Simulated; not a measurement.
Geometry optimisation, RKS PBE0-D4/def2-SVP.

The input (input.yaml):

```yaml
crystal:
  periodic: [false, false, false]
  atoms:
    - { symbol: W, position_ang: [-0.447664, -0.438025, 0.327202] }
    - { symbol: F, position_ang: [-0.103352, -0.00687, 2.120551] }
    - { symbol: H, position_ang: [1.078233, -0.00326, -0.05564] }
    - { symbol: H, position_ang: [-0.064887, 1.09764, -0.084525] }
    - { symbol: H, position_ang: [-1.7026, 0.266772, -0.570229] }
    - { symbol: H, position_ang: [0.377817, -1.691018, -0.458893] }
    - { symbol: H, position_ang: [-0.051604, -0.07264, -1.266368] }
    - { symbol: S, position_ang: [2.022097, 2.081168, 1.243981] }
    - { symbol: H, position_ang: [3.038016, 1.213031, 1.426294] }
    - { symbol: H, position_ang: [1.313542, 1.557602, 2.299128] }
basis:
  gaussian: { orbitals: def2-SVP }
hamiltonian:
  xc: pbe0
  dispersion: d4
relax:
  f_tol: 0.03
  max_steps: 50
output:
  orbitals: {}
```

Run as:

```bash
$ dft run input.yaml --threads 2 --pin off --max-ram 3072MiB --backend cpu --events-out ev --progress --plain --runs-dir out
```

Where does it end, and by what steps?

The run ended unconverged. The force dipped under the threshold on the way, but the program's further checks kept it going. After 49 steps the energy has fallen by 0.915 eV; H5 moved furthest, 2.45 Å. Joined: W1–S8 (3.65 → 2.82 Å).

```tsv
step	energy less start (eV)	largest force component (eV/Å)	accepted
0	0.0000	0.891	yes
2	-0.1746	0.461	yes
4	-0.2029	0.113	yes
6	-0.2057	0.104	yes
8	-0.2072	0.023	yes
10	-0.2080	0.051	yes
12	-0.2088	0.080	yes
14	-0.2100	0.127	yes
16	-0.2128	0.019	yes
18	-0.2146	0.041	yes
20	-0.2159	0.076	yes
22	-0.2174	0.048	yes
24	-0.2180	0.063	yes
26	-0.2185	0.028	yes
28	-0.2190	0.046	yes
30	-0.2193	0.048	yes
32	-0.2203	0.095	yes
34	-0.2223	0.162	yes
36	-0.2280	0.262	yes
38	-0.2516	0.621	yes
40	-0.3084	0.948	yes
42	-0.5282	0.721	yes
44	-0.6405	0.596	yes
46	-0.7020	0.597	yes
48	-0.8377	0.708	yes
49	-0.9151	0.998	yes
```

```xyz
10
Properties=species:S:1:pos:R:3
W 0.290 0.031 0.296
F 1.629 -0.619 1.495
H 0.216 -1.560 -0.243
H 1.299 -0.598 -0.907
H 0.523 1.233 -0.896
H -1.296 -0.647 0.324
H -0.362 -0.326 -1.225
S 0.438 2.241 2.037
H 1.455 2.708 1.258
H 1.268 1.541 2.842
```

Run time: 2.7 min on 2 threads of Arm Neoverse V1 (shared host), peak memory 0.21 GiB.
